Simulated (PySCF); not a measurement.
Screening by computed properties: pick the candidate that meets the target.

Each SMILES stands for a single optimised conformer of the isolated species, non-relativistic unless stated; the electronic structure was computed with PySCF and density fitting.

The conformers computed, where there is a choice (atom-mapped SMILES and torsion angles):
- `[CH3:1][CH2:2][Si@H:3]([Cl:4])[SiH2:5][SiH2:6][NH:7][CH3:8]`: C1–C2–Si3–Cl4 174°, C2–Si3–Si5–Si6 54°, Si3–Si5–Si6–N7 -175°, Si5–Si6–N7–C8 -171°
- `[CH3:1][O:2][C:3]([F:4])([F:5])[C:6]([F:7])([F:8])[F:9]`: C1–O2–C3–F4 -59°, O2–C3–C6–F7 -62°
- `[OH:1][B:2]([OH:3])[c:4]1[cH:5][cH:6][c:7]([S:8][SiH3:9])[s:10]1`: O1–B2–C4–C5 177°, C6–C7–S8–Si9 91°, H–O1–B2–O3 179°, H–O3–B2–O1 0°

The conformers of `[BH3-][P@@H+]1C[C@@H](F)C[C@@H]1C` aren't listed.

Question: Wanted: HOMO–LUMO gap below 8.4 eV (wB97X-D/def2-SVPD) and vertical ionisation energy below 11 eV (ΔSCF wB97X-D/def2-SVPD), at PBE0-D3(BJ)/def2-SVP geometries. Which candidate meets both?
A. `CC[Si@H](Cl)[SiH2][SiH2]NC`
B. `[BH3-][P@@H+]1C[C@@H](F)C[C@@H]1C`
C. `Br[Si]Br`
D. `OB(O)c1ccc(S[SiH3])s1`
E. `COC(F)(F)C(F)(F)F`

Answer: C. Computed values:
```csv
species,HOMO–LUMO gap,vertical ionisation energy
Br[Si]Br,7.94 eV,9.78 eV
OB(O)c1ccc(S[SiH3])s1,8.93 eV,8.67 eV
CC[Si@H](Cl)[SiH2][SiH2]NC,10.06 eV,8.78 eV
[BH3-][P@@H+]1C[C@@H](F)C[C@@H]1C,11.89 eV,10.54 eV
COC(F)(F)C(F)(F)F,13.79 eV,12.21 eV
```

Question: Wanted: lowest triplet excitation (Tamm–Dancoff) between 3 eV and 4 eV (TDA wB97X-D/def2-SVPD) and static isotropic polarisability above 60 au (wB97X-D/def2-SVPD), at PBE0-D3(BJ)/def2-SVP geometries. Which candidate meets both?
A. `COC(F)(F)C(F)(F)F`
B. `[BH3-][P@@H+]1C[C@@H](F)C[C@@H]1C`
C. `Br[Si]Br`
D. `OB(O)c1ccc(S[SiH3])s1`
E. `CC[Si@H](Cl)[SiH2][SiH2]NC`

Answer: D. Computed values:
```csv
species,lowest triplet excitation (Tamm–Dancoff),static isotropic polarisability
Br[Si]Br,2.17 eV,74.7 au
OB(O)c1ccc(S[SiH3])s1,3.38 eV,135.3 au
CC[Si@H](Cl)[SiH2][SiH2]NC,5.42 eV,145.3 au
[BH3-][P@@H+]1C[C@@H](F)C[C@@H]1C,7.09 eV,100.5 au
COC(F)(F)C(F)(F)F,9.29 eV,46.4 au
```

Run times: 5 timed runs behind this (TDDFT wB97X-D/def2-SVPD; inputs of 3 to 22 atoms) took 22 s to 28 min of wall time each (median 7.6 min), on one thread of Arm Neoverse V1 or Intel Xeon at 2.5 GHz (where recorded). Some hosts were shared with other jobs.
